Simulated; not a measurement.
Values are calculated unless marked as measured or tabulated.
Q: All-electron atom: the astatine ion At2+ in [Hg] 6p2 7f1 (not the ground configuration). Code: a radial shooting solver on a logarithmic mesh with Libxc functionals. Model: Dirac Kohn-Sham, PBE, spin-unpolarised, spherical densities, finite nucleus; open shells fill j = l - 1/2 first; Fermi nuclear charge, rms radius 5.5391 fm.

Spin-orbit splittings of the eigenvalues, e(l+1/2) - e(l-1/2), with zeta = 2 splitting/(2l+1) and mean radii in bohr:

shell  occ.  splitting (eV)  zeta (eV)  <r> j=l-1/2  <r> j=l+1/2
2p        6            2600       1733      0.05196      0.06126
3p        6           586.0      390.7       0.1559       0.1728
3d       10           123.3      49.30       0.1498       0.1548
4p        6           146.4      97.57       0.3632       0.3983
4d       10           27.30      10.92       0.4000       0.4110
4f       14           6.496      1.856       0.4149       0.4207
5p        6           29.82      19.88       0.8346       0.9200
5d       10               ?          ?        1.096        1.132
6p        2           4.103      2.735        2.123        2.346
7f        1         0.01775   0.005072        12.24        12.25

Estimate the 5d splitting.

A: 3.947 eV (zeta = 1.579 eV).

The calculation behind this took 0.18 s of wall time on one thread (processor not recorded).
